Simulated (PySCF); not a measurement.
CLi6, SMILES [Li][C]([Li])([Li])([Li])(->[Li])->[Li]. Atoms are numbered in the order given.

```xyz
7

C      0.0000     0.0000     0.0000
Li     0.0000     1.9838     0.0000
Li     0.0000    -1.9838     0.0000
Li    -1.9838     0.0000     0.0000
Li     1.9838     0.0000     0.0000
Li     0.0000     0.0000     1.9838
Li     0.0000     0.0000    -1.9838
```

Coordinates come from a B3LYP-D3(BJ)/def2-TZVP optimisation.

The numbers are results of PySCF with PBE/def2-TZVPD, not measurements.

Mulliken values depend strongly on the basis, most of all with diffuse functions as here. ESP charges are fitted to the potential on shells at 1.4 to 2.0 van der Waals radii. Atomic charges (e):

```json
[
 {"atom": "C1", "ESP fit": "-1.23", "meta-Löwdin": "…", "IAO": "-2.34", "Mulliken": "-1.97"},
 {"atom": "Li2", "ESP fit": "0.20", "meta-Löwdin": "…", "IAO": "0.39", "Mulliken": "0.33"},
 {"atom": "Li3", "ESP fit": "0.20", "meta-Löwdin": "…", "IAO": "0.39", "Mulliken": "0.33"},
 {"atom": "Li4", "ESP fit": "0.20", "meta-Löwdin": "…", "IAO": "0.39", "Mulliken": "0.33"},
 {"atom": "Li5", "ESP fit": "0.20", "meta-Löwdin": "…", "IAO": "0.39", "Mulliken": "0.33"},
 {"atom": "Li6", "ESP fit": "0.20", "meta-Löwdin": "…", "IAO": "0.39", "Mulliken": "0.33"},
 {"atom": "Li7", "ESP fit": "0.20", "meta-Löwdin": "…", "IAO": "0.39", "Mulliken": "0.33"}
]
```

### Question
Fill in the missing entries. (An estimate is asked for; the answer gives what the named calculation found.)

### Answer

- C1, meta-Löwdin: -1.97
- Li2, meta-Löwdin: 0.33
- Li3, meta-Löwdin: 0.33
- Li4, meta-Löwdin: 0.33
- Li5, meta-Löwdin: 0.33
- Li6, meta-Löwdin: 0.33
- Li7, meta-Löwdin: 0.33
